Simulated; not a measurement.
Reactions of CH6ClNSi, SMILES `NC[SiH2]Cl`.

Computed with an electronic-structure code on PBE0-D4/def2-TZVP structures; ΔE is electronic, products minus reactants. CBS: MP2 limit from def2 TZ/QZ plus the TZ coupled-cluster correction, frozen cores. This one scheme is used for every species. DFT in def2-TZVPP. Elements past krypton have def2 core potentials. For I, In, Sb, Te outer-core shells are correlated without core-valence functions, which leaves a few kJ/mol of doubt a bond. One conformer a species, not always the lowest.

| reaction | CCSD(T)/CBS(def2) (kJ/mol) |
| --- | --- |
| `NC[SiH2]Cl` + `NC=O` → `NC(=O)[SiH2]Cl` + CH₃NH₂ | ? |
| `NC[SiH2]Cl` + `[CH3][In]([Cl])[I]` → `NC[SiH](Cl)I` + `[CH3][InH][Cl]` | 67 |
| `NC[SiH2]Cl` + `[SbH2][TeH]` → `Cl[SiH2][SbH2]` + `NC[TeH]` | 79 |
| `NC[SiH2]Cl` + `C=C[SiH](Cl)Cl` → `Cl[SiH2][SiH](Cl)Cl` + `C=CCN` | 43 |
| `NC[SiH2]Cl` + `C[SiH2]N` → `C[SiH2]N[SiH2]Cl` + CH₃NH₂ | -82 |
| `NC[SiH2]Cl` + `N[Si@@H](Cl)[C@H](O)F` → `NC[SiH](Cl)Cl` + `N[SiH2]C(O)F` | 4 |
| `NC[SiH2]Cl` + `C[C](O)([AlH2])[SiH3]` → `C[SiH](Cl)CN` + `O[CH]([AlH2])[SiH3]` | -50 |
| `NC[SiH2]Cl` + CH₃NH₂ → `CNC[SiH2]Cl` + NH₃ | ? |

Task: Fill in the missing values. (Estimate.)

Result: the program gave: `NC[SiH2]Cl` + `NC=O` → `NC(=O)[SiH2]Cl` + CH₃NH₂: +3.7 kJ/mol; `NC[SiH2]Cl` + CH₃NH₂ → `CNC[SiH2]Cl` + NH₃: -10.5 kJ/mol.

Largest T1 diagnostic: 0.016, for `NC=O`.

Wall-clock times of runs on species here (4 to 14 atoms): PBE0-D4/def2-TZVPP single point (23 runs), 0.3 to 5 s each; PBE0-D4/def2-TZVP vibrational analysis (17 runs), 7 s to 4.1 min each. They ran on 2 to 4 threads of various AMD EPYC, Arm Neoverse and Intel Xeon processors (where recorded). Some hosts were shared, so the times are rough. The program was a development build.
